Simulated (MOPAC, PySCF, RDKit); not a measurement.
Conformational energy of SMILES c1(cccnc1)C=Cc1cccs1. Scanned: dihedral C2–C1–C8–C9; all other coordinates were relaxed at GFN2-xTB. Points at φ and −φ are mirror images. Heavy atoms are numbered in the order of the SMILES C(=Cc1cccs1)c1cccnc1, hydrogens after them in the order of the atoms that carry them; the mirror image has the same energies with the sign of each dihedral reversed.

- UFF // GFN2-xTB (RDKit)
- AM1, restricted, heats of formation // GFN2-xTB (MOPAC)
- RKS-B3LYP/LANL2DZ = restricted B3LYP/LANL2DZ, with its core potentials past Ne // GFN2-xTB (PySCF)

Energies in kcal/mol, each method relative to its own lowest point.

```csv
φ / °,UFF,AM1,RKS-B3LYP/LANL2DZ
-165,0.1,0.1,0.4
-150,0.0,0.2,1.0
-135,0.7,0.7,2.3
-120,2.2,1.5,3.9
-105,3.8,2.1,5.5
-90,4.6,2.2,6.2
-75,3.8,2.0,5.6
-60,2.1,1.5,4.1
-45,0.6,0.7,2.3
-30,0.0,0.2,1.0
-15,0.2,0.0,0.2
0,0.4,0.0,0.0
15,0.2,0.0,0.2
30,0.0,0.2,1.0
45,0.6,0.7,2.3
60,2.1,1.5,4.1
75,3.8,2.0,5.6
90,4.6,2.2,6.2
105,3.8,2.1,5.5
120,2.2,1.5,3.9
135,0.7,0.7,2.3
150,0.0,0.2,1.0
165,0.1,0.1,0.4
180,0.3,0.1,0.2
```
